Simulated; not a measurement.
All-electron atom: At1.5+ in [Hg] 6p(up 2.5, down 1) (fractional occupations, a model configuration). Calculated with a radial shooting solver on a logarithmic mesh with Libxc functionals: scalar-relativistic Kohn-Sham, PBEsol, spin-polarised, spherical densities, finite nucleus; Fermi nuclear charge, rms radius 5.5391 fm.

Normalised radial functions P(r) = r R(r), r in bohr:

```
   r/bohr * 5d down, o 6s up, + 6p up (the largest magnitude, 1.04, reaches the edge; | marks zero, & curves that meet)
 0.001074                             &o
 0.001455                             &o
 0.001972                             & o
 0.002652                             & o
 0.003594                             & o
 0.004871                             &  o
 0.006549                             *+ o
 0.008875                             *+o
  0.01203                             *+o
  0.01617                             o*+
  0.02192                            o|* +
  0.02947                          o  | *+
  0.03993                         o   |  +*
  0.05412                          o  | +   *
  0.07277                            +o        *
  0.09862                         +   |   o     *
   0.1337                         +   |    o *
   0.1797                            &|o
   0.2435                  *    o     |   +
   0.3301               *       o     |     +
   0.4437                        *    +  o
   0.6014                     +       |           &
    0.815                     +       |     o                   *
    1.096                    o        |+                         *
    1.485        o                    |            +    *
    2.013        o                    |       *          +
    2.706                 o           |  *             +
    3.667                         o   *        +
     4.97                            o*  +
    6.683                             &+
```

5d down: eigenvalue -53.359 eV, 2 radial nodes at r = 0.174, 0.490 bohr, <r> = 1.12 bohr, 90 % of the charge inside 1.66 bohr. 6s up: eigenvalue -32.936 eV, 5 radial nodes at r = 0.0176, 0.0715, 0.184, 0.411, 0.929 bohr, <r> = 1.91 bohr, 90 % of the charge inside 2.74 bohr. 6p up: eigenvalue -19.221 eV, 4 radial nodes at r = 0.0661, 0.189, 0.445, 1.07 bohr, <r> = 2.40 bohr, 90 % of the charge inside 3.48 bohr.

Timing: the calculation behind this took 0.41 s of wall time on one thread of Arm Neoverse N1. The host was shared, so the time is rough.
